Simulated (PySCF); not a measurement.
Computed with PySCF with B3LYP-D3(BJ)/def2-TZVP // PBE-D3(BJ)/def2-SVP. Gas-phase values, no solvent. B3LYP has the VWN-RPA correlation part, as in Gaussian. 

Reference species: [Hf(F)3(Br)] (neutral, multiplicity 1).

```yaml
coordination_number: 4
dipole_moment: 0.18 D
charge on the central atom (Mulliken): 1.60 e
```

Changed species: [Hf(F)3(CH3)] (Y = CH3; the reference has Y = Br).

Task: Give the shifts of the coordination number, dipole moment and charge on the central atom (Mulliken).

Result: the coordination number hardly moves; the dipole moment goes up by 0.72 D, to 0.90 D; the charge on the central atom (Mulliken) falls by 0.07 e, to 1.53 e.
